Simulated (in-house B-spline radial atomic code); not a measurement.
Spin-orbit splittings of orbital energies (j = l + 1/2 less j = l - 1/2) and ratios of mean radii (lower j over upper j) along the 12-electron series, configuration [Ne] 3s2. Computed with a radial B-spline atomic code at the basis-set limit: Dirac-Hartree-Fock, average of the configuration, finite nuclei.

```
  ion    Z  splitting of 2p (eV)  radius ratio of 2p
Re63+   75               1488.67             0.88904
Os64+   76               1582.93             0.88569
Ir65+   77               1682.12             0.88227
Pt66+   78               1786.46             0.87878
Au67+   79               1896.19             0.87522
Hg68+   80               2011.55             0.87159
Tl69+   81                2132.8             0.86789
Pb70+   82                2260.2             0.86411
Bi71+   83                     ?                   ?
Po72+   84               2534.62             0.85632
At73+   85               2682.26             0.85231
Rn74+   86               2837.21             0.84822
Fr75+   87                     ?                   ?
Ra76+   88                3170.7             0.83979
Ac77+   89               3349.98             0.83544
Th78+   90               3538.03             0.83101
Pa79+   91               3735.48             0.82648
 U80+   92               3942.48             0.82186
Np81+   93                4159.9             0.81714
Pu82+   94               4387.77             0.81234
Am83+   95               4626.99             0.80742
Cm84+   96               4878.13              0.8024
Bk85+   97               5141.55             0.79728
Cf86+   98               5417.92             0.79205
Es87+   99                     ?                   ?
Fm88+  100               6012.39             0.78124
```

(1) Fill in the row of Bi71+.

(2) Fill in the row of Fr75+.

(3) Fill in the row of Es87+.

(4) With what power of Z does the column «splitting of 2p (eV)» change over this range?

Results:

(1) splitting of 2p (eV): 2394.05; radius ratio of 2p: 0.86026.

(2) splitting of 2p (eV): 2999.92; radius ratio of 2p: 0.84405.

(3) splitting of 2p (eV): 5708; radius ratio of 2p: 0.7867.

(4) A fit of the logarithm of its size against log Z from Z = 75 to 100 has slope 4.85. An unscreened hydrogenic electron would give 4 at low Z; screening and relativity both raise the apparent power.

Timing: 26 timed runs behind this took 0.23 to 0.62 s of wall time each (median 0.41 s), on one thread (processor not recorded).
